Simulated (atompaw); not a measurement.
**Building the PAW (atompaw) potential for cerium (Ce) (PBEsol, scalar-relativistic).**

atompaw 4.2.0.5 input, output lines left out:

```
Ce 58
GGA-PBESOL scalarrelativistic loggrid 2001 logderivrange -5 5 251
6 6 5 4 0 0
6 1 0
5 2 1
4 3 1
0 0 0
c
c
c
c
v
v
c
c
c
v
v
c
c
v
v
3
3.00 2.50 2.00 2.70
n
n
y
2.45
n
y
1.2
n
custom polynom2 7 10 vanderbiltortho besselshape
bessel
1.75
2.25
2.30
3.00
2.60
3.00
1.35
1.35
```

All-electron outer shells of the reference configuration (PBEsol, scalar-relativistic, ld1.x):

```json
{"shell": "4p", "level (eV)": "-210.81", "outermost node (bohr)": "0.33", "outermost maximum (bohr)": "0.62"}
{"shell": "4d", "level (eV)": "-110.40", "outermost node (bohr)": "0.31", "outermost maximum (bohr)": "0.66"}
{"shell": "5s", "level (eV)": "-40.61", "outermost node (bohr)": "0.75", "outermost maximum (bohr)": "1.37"}
{"shell": "5p", "level (eV)": "-23.22", "outermost node (bohr)": "0.81", "outermost maximum (bohr)": "1.55"}
{"shell": "4f", "level (eV)": "-5.42", "outermost node (bohr)": "–", "outermost maximum (bohr)": "0.71"}
{"shell": "6s", "level (eV)": "-3.77", "outermost node (bohr)": "1.82", "outermost maximum (bohr)": "3.72"}
{"shell": "5d", "level (eV)": "-3.07", "outermost node (bohr)": "0.92", "outermost maximum (bohr)": "2.18"}
{"shell": "6p", "level (eV)": "-1.33", "outermost node (bohr)": "2.15", "outermost maximum (bohr)": "4.84"}
```

**Question.** Does this generation succeed?

**Answer.** No. atompaw 4.2.0.5 stopped with "atompaw: The overlap operator has at least one negative eigenvalue!": the overlap operator built from these waves and projectors is not positive definite.

Cost: the atompaw run behind this lasted 17 s of wall time on one thread (processor not recorded).
